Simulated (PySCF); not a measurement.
**Spin states and ions at one geometry of [Bi(NC)3]2+**

PySCF 2.14.0, RKS BP86, Bi def2-SVP with ECP60, N def2-SVP, C def2-SVP; non-relativistic Hamiltonian with scalar-relativistic core potentials where named; density fitting; no spin-orbit coupling; singlets restricted, open shells unrestricted. The geometry is relaxed for charge +2, singlet, vacuum:

```xyz
7

Bi    0.0000    0.0000    0.0000
N     2.2739    0.0000    0.0000
C     3.4735    0.0000    0.0000
N    -1.1369    1.9693    0.0000
C    -1.7367    3.0082    0.0000
N    -1.1370   -1.9693    0.0000
C    -1.7368   -3.0081    0.0000
```

Energies count from the relaxed state; an electron taken off or put on is at rest in vacuum. Charges and spins are Mulliken's.

| state | energy (eV) | spin squared | charge on Bi1 (e) | spin on Bi1 (e) | dipole about the centre of mass (D) |
| --- | --- | --- | --- | --- | --- |
| charge +2, singlet, vacuum | 0.00 | 0.00 | 1.67 | 0.00 | 0.00 |
| charge +2, triplet, vacuum | -0.19 | 2.02 | 1.67 | 0.02 | 1.03 |
| charge +3, doublet, vacuum | 18.93 | 1.79 | 1.85 | 0.01 | 0.10 |

Q: What does the state charge +1, doublet, vacuum give?

A: energy (eV) -14.99, spin squared 0.75, charge on Bi1 (e) 1.47, spin on Bi1 (e) -0.01, dipole about the centre of mass (D) 0.01.

With an electron taken off (doublet) the charges change, summed by element, by Bi +0.18 e, N +0.10 e, C +0.72 e. The vertical ionisation energy is 18.93 eV, against −ε(HOMO) = 18.00 eV of the relaxed state. The level lies 0.9 eV too high, as is usual for semilocal functionals and global hybrids, which keep a self-interaction error.

With an electron put on (doublet) the charges change, summed by element, by Bi -0.19 e, N -0.12 e, C -0.68 e. The vertical electron affinity is 14.99 eV, against −ε(LUMO) = 17.46 eV of the relaxed state.

Open shells may have lower solutions than those found. Hard to converge, so the more doubtful: charge +2, triplet, vacuum. Spin squared well over S(S+1) tells of spin contamination.

The relaxed state isn't the lowest spin state tried at its geometry. A frequency check found unstable modes (1, the lowest at -61 cm⁻¹), so the relaxed geometry is probably a saddle point. The gap of the closed shell is small, and it wasn't tested for a lower spin-broken solution at this geometry.

Time and hardware: 5 timed runs behind this (inputs of 7 atoms) took 7.3 s to 2.5 min of wall time each (median 73 s), on 2 threads of Intel Xeon at 2.7 GHz. The hosts were shared, so the times are rough.
